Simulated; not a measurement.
Species: Md+. Configuration: [Rn] 5f13 6d1 (not the ground configuration).

Calculated with a radial shooting solver on a logarithmic mesh with Libxc functionals: scalar-relativistic Kohn-Sham, r2SCAN, spin-unpolarised, spherical densities, finite nucleus; meta-GGA in the generalised Kohn-Sham scheme; Fermi nuclear charge, rms radius 5.89 fm (estimated from 0.836 A^(1/3) + 0.57 fm).

Energy parts (hartree):
total: -35612.3244
kinetic: 43759.3095
electron-nucleus: -91874.5372
Hartree: 13063.8028
exchange-correlation: -560.8996

Orbitals (lengths in bohr, moments of r in powers of bohr; <r^-3> diverges for s and p1/2; r(90%) holds 90 % of the orbital's charge):
orbital,occ.,eigenvalue (hartree),<r^4>,<r^-3>,r(90%)
1s,2,-5379.007,1.171e-07,-,0.0221
2s,2,-1045.323,0.00001525,-,0.0777
2p,6,-836.1630,0.00001548,71500,0.0779
3s,2,-272.2752,0.0005355,-,0.188
3p,6,-215.2688,0.0006938,18040,0.202
3d,10,-172.6805,0.0005453,1816,0.190
4s,2,-73.40859,0.01032,-,0.392
4p,6,-54.81609,0.01511,4985,0.432
4d,10,-38.50251,0.01857,466.3,0.457
4f,14,-22.13664,0.01871,107.6,0.459
5s,2,-17.09190,0.1687,-,0.785
5p,6,-11.15159,0.2873,1278,0.898
5d,10,-5.52963,0.5513,101.3,1.06
5f,13,-0.42577,5.255,12.28,1.75
6s,2,-2.54127,4.239,-,1.76
6p,6,-1.18595,12.31,184.3,2.30
6d,1,-0.19751,308.6,3.888,5.19

The highest occupied level is 6d at -5.375 eV. The density falls to 0.001 e/bohr^3 at r = 4.09 bohr. Summed over all electrons, <r^2> = 65.02 bohr^2, which gives a Langevin (diamagnetic) susceptibility term of -51.5 x 10^-6 cm^3/mol.

Time and hardware: the run behind this took 0.25 s of wall time on one thread (processor not recorded).
